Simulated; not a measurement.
The numbers below are computed, except where a source is named.
Bh I, 107 electrons, occupied as [Rn] 5f14 6d5 7s2.

Level of theory: scalar-relativistic Kohn-Sham, Slater X-alpha with alpha = 0.785, spin-polarised, spherical densities, finite nucleus; open shells are filled with parallel spins first (spin-orbit coupling, left out, can overturn this in heavy ions); Fermi nuclear charge, rms radius 5.97 fm (estimated from 0.836 A^(1/3) + 0.57 fm) (a radial shooting solver on a logarithmic mesh with Libxc functionals).

Energy parts (eV):
| part | energy |
|---|---|
| total | -1130782.35 |
| kinetic | 1441863.91 |
| electron-nucleus | -2963292.20 |
| Hartree | 409737.37 |
| exchange | -19091.43 |

Orbitals (lengths in bohr, moments of r in powers of bohr; <r^-3> diverges for s and p1/2):
orbital  occ.  eigenvalue (eV)       <r^4>  <r^-3>
1s down     1        -169987.7   8.304e-08       -
1s up       1        -169987.7   8.304e-08       -
2s up       1        -33878.69  0.00001042       -
2s down     1        -33878.57  0.00001042       -
2p up       3        -26278.63  0.00001156   93460
2p down     3        -26278.51  0.00001156   93460
3s up       1        -8966.860   0.0003678       -
3s down     1        -8966.813   0.0003678       -
3p up       3        -6922.741   0.0005094   24130
3p down     3        -6922.694   0.0005094   24130
3d up       5        -5555.654   0.0004049    2267
3d down     5        -5555.572   0.0004049    2267
4s up       1        -2491.668    0.006934       -
4s down     1        -2491.566    0.006934       -
4p up       3        -1827.891     0.01069    6868
4p down     3        -1827.790     0.01069    6868
4d up       5        -1306.679     0.01299   604.5
4d down     5        -1306.562     0.01299   604.5
4f up       7        -804.1074     0.01221   141.6
4f down     7        -804.0016     0.01221   141.6
5s up       1        -612.4219      0.1044       -
5s down     1        -612.2011      0.1044       -
5p up       3        -393.9131      0.1850    1894
5p down     3        -393.7067      0.1849    1894
5d up       5        -208.3176      0.3330   143.9
5d down     5        -208.0693      0.3310   144.0
6s up       1         -99.3741       2.158       -
6s down     1         -97.9042       2.080       -
6p up       3         -45.5813       5.875   322.9
6p down     3         -42.8208       5.553   337.7
5f up       7         -38.1899       1.188   21.86
5f down     7         -37.4773       1.107   22.19
7s up       1          -8.4823       115.7       -
6d up       5          -6.0152       52.09   11.11
7s down     1          -5.2624       191.8       -
6d down     0          -2.2835       105.4   10.53

The highest occupied level is 7s down at -5.262 eV. Summed over all electrons, <r^2> = 81.69 bohr^2, which gives a Langevin (diamagnetic) susceptibility term of -64.7 x 10^-6 cm^3/mol. The electron density at the nucleus is 2.56e+07 e/bohr^3 (large components only).

Cost: the calculation behind this took 0.44 s (wall time) on one thread (processor not recorded).
